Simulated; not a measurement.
A single point on `C[CH](C)[In]([F])[CH](C)C`.

```yaml
crystal:
  periodic: [false, false, false]
  atoms:
    - {symbol: C, position_ang: [1.447507, 2.399539, -1.326171]}
    - {symbol: C, position_ang: [1.642277, 1.201714, -0.406508]}
    - {symbol: C, position_ang: [2.746474, 0.284033, -0.913911]}
    - {symbol: In, position_ang: [-0.209435, 0.084449, -0.301231]}
    - {symbol: F, position_ang: [-0.525653, -0.453354, -2.196016]}
    - {symbol: C, position_ang: [-1.880767, -0.738454, 0.801798]}
    - {symbol: C, position_ang: [-1.687631, -0.744373, 2.310098]}
    - {symbol: C, position_ang: [-2.217682, -2.117745, 0.252745]}
    - {symbol: H, position_ang: [2.391383, 2.947310, -1.443931]}
    - {symbol: H, position_ang: [1.126210, 2.088342, -2.323804]}
    - {symbol: H, position_ang: [0.708392, 3.108816, -0.943038]}
    - {symbol: H, position_ang: [1.887174, 1.548074, 0.601432]}
    - {symbol: H, position_ang: [2.952001, -0.545115, -0.230939]}
    - {symbol: H, position_ang: [2.495451, -0.140681, -1.889641]}
    - {symbol: H, position_ang: [3.682692, 0.844257, -1.034143]}
    - {symbol: H, position_ang: [-2.699686, -0.053813, 0.550588]}
    - {symbol: H, position_ang: [-0.854729, -1.387197, 2.610711]}
    - {symbol: H, position_ang: [-2.583137, -1.131879, 2.812116]}
    - {symbol: H, position_ang: [-1.494569, 0.253294, 2.712802]}
    - {symbol: H, position_ang: [-1.435931, -2.846969, 0.487475]}
    - {symbol: H, position_ang: [-2.343924, -2.107681, -0.831479]}
    - {symbol: H, position_ang: [-3.146395, -2.492557, 0.701055]}
basis:
  gaussian: {orbitals: def2-TZVPP}
hamiltonian: {xc: pbe}
correlation: {method: rpa}
```

```sh
$ dft run in.yaml --threads 4 --pin off --events-out ev --progress --plain --max-ram 46080MiB --backend cuda --devices 0, --max-vram 37GiB
```

Output, abridged:

```
Functional definition: PBE
2886 factors; integrals over basis functions are off by at most 9.8e-4 eV
mean field evaluation 1: about -14296.7921 eV, gradient 1.3e2 eV
mean field evaluation 2: about -14296.7807 eV, gradient 1.3e2 eV
mean field evaluation 4: about -14332.0448 eV, gradient 3.3e1 eV
mean field evaluation 8: about -14334.1010 eV, gradient 7.1e-1 eV
mean field evaluation 16: about -14334.1027 eV, gradient 2.6e-3 eV
mean field -14334.10268952 eV, -526.7685578359 hartree, gradient 6.4e-6 eV, S^2 0.000000; 2 other end points of the search recorded, 0 dependent functions left out
11 core orbitals not correlated: weight in the atoms' cores, before any rotation towards them, 1.000 or more for the frozen orbitals, at most 0.000 for the correlated occupied ones
reference -14260.25023987 eV, -524.0545303703 hartree; 29, 29 occupied and 423, 423 virtual orbitals, 2886 factors
Total energy: -14330.54179955 eV, -526.6376975434 hartree
```

Run time 5.5 s (4 threads of an AMD EPYC 7R13 on a shared host and a share of an NVIDIA H100 80 GB); peak host memory 2.4 GiB.
